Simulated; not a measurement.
Harmonic frequencies (cm⁻¹) at PBE0-D4/def2-TZVP from the program: 294, 339, 575, 582, 627, 667, 678, 745, 965, 1004, 1141, 1573, 2215, 2221, 3598.

Question: Which molecule is it?
A. `B[SiH2]Cl`
B. `[AlH2][BH]CCl`
C. `OB1CC1`
D. `FB1N[SiH2]1`

Answer: D.

Wall-clock times of runs on species here: PBE0-D4/def2-TZVP vibrational analysis (4 runs), 37 s to 2.7 min each. They ran on 2 threads of various AMD EPYC and Arm Neoverse processors. Shared hosts; development build.
